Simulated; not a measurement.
Reactions of `C#CC(=O)OC`.

Calculated with an electronic-structure code (gas phase, PBE0-D4/def2-TZVP geometries, no zero-point term in ΔE). CCSD(T)/CBS adds triple-zeta CCSD(T) − MP2 to the extrapolated MP2 energy (def2 sets, frozen cores). This one scheme is used for every species, atoms too. For atomizations the MP2-based limit and the directly extrapolated one differ by several kJ/mol either way, and by 10 to 25 for some Ge, Se and Sn compounds, so smaller differences from it don't rank the levels. No spin–orbit coupling; open shells (•) take unrestricted orbitals. Spin–orbit coupling would lower the free atoms: a little for C, O. Elements past krypton have def2 core potentials. For Sb, Te outer-core shells are correlated without core-valence functions, so the limit isn't a true one: a few kJ/mol of doubt a bond, and 10 to 20 or more in all where bonds break to atoms. Each species was taken in one conformer, which may not be the lowest.

Problem. Order these by ΔE at CCSD(T)/CBS, lowest first. (Estimate.)
A. `C#CC(=O)OC` → 4 C• + 4 H• + 2 O•
B. `C#CC(=O)OC` + H₂S → `C#CC(=O)S` + CH₃OH
C. `C#CC(=O)OC` + `OBF` → `COBF` + `C#CC(=O)O`
D. `C#CC(=O)OC` + `CCCO` → `CCCOC(=O)OC` + `C#C`
E. `C#CC(=O)OC` + `[CH3][SbH][SH]` → `C[S][SbH][CH3]` + `C#CC(=O)O`
F. `C#CC(=O)OC` → `C#CC(=O)O` + `[CH2]` (triplet)
G. `C#CC(=O)OC` + H₂Te → `C#C[TeH]` + `COC=O`

Solution. D (-0.38 eV), E (-0.29 eV), G (-0.02 eV), C (+0.16 eV), B (+0.44 eV), F (+4.10 eV), A (+46.32 eV).

Largest T1 diagnostic: 0.017, for `C#CC(=O)S`.

Wall times of runs on species here (3 to 18 atoms): PBE0-D4/def2-TZVP relaxation (16 runs), 0.6 to 40 s each on 2 to 4 threads, plus one NVIDIA H100 GPU for one of the runs; PBE0-D4/def2-TZVP vibrational analysis (14 runs), 1.5 s to 2.4 min each on 2 to 4 threads. They ran on various AMD EPYC, Arm Neoverse and Intel Xeon processors (where recorded). Some hosts and some GPUs were shared, so the times are rough. The program was a development build.
